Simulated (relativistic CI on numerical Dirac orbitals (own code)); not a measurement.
# K4+ to Fr4+: a trend down a group

Method of calculation: Dirac-Coulomb-Breit CI, KLI orbitals optimised for each configuration, a model potential for QED, unscaled Slater integrals (own radial code, finite nucleus).

Each species is treated in one configuration, given outside its closed core. Radial values are for the open shell of highest l, unscaled and averaged over j; ζ includes the Breit term. Labels give the leading LS character, summed over repeated terms.

```
 Ion  Configuration  Its lowest level  LS weight (%)    g_J  g√(J(J+1))  ⟨r⟩ (bohr)  ⟨r²⟩ (bohr²)  Next level  E (cm⁻¹)
 K4+            3p3           4S°_3/2            100  2.001        3.87       1.248         1.804     2D°_3/2     28943
Rb4+            4p3           4S°_3/2             98  1.986        3.85       1.529          2.65     2D°_3/2     23416
Cs4+            5p3           4S°_3/2             87  1.898        3.68       1.872         3.927     2D°_3/2     18857
Fr4+            6p3   J = 3/2 (mixed)             43  1.513        2.93        2.02         4.556     2D°_3/2     38149
```

Timing: 4 timed runs behind this took 0.07 to 0.19 s of wall time each, on one thread (processor not recorded).
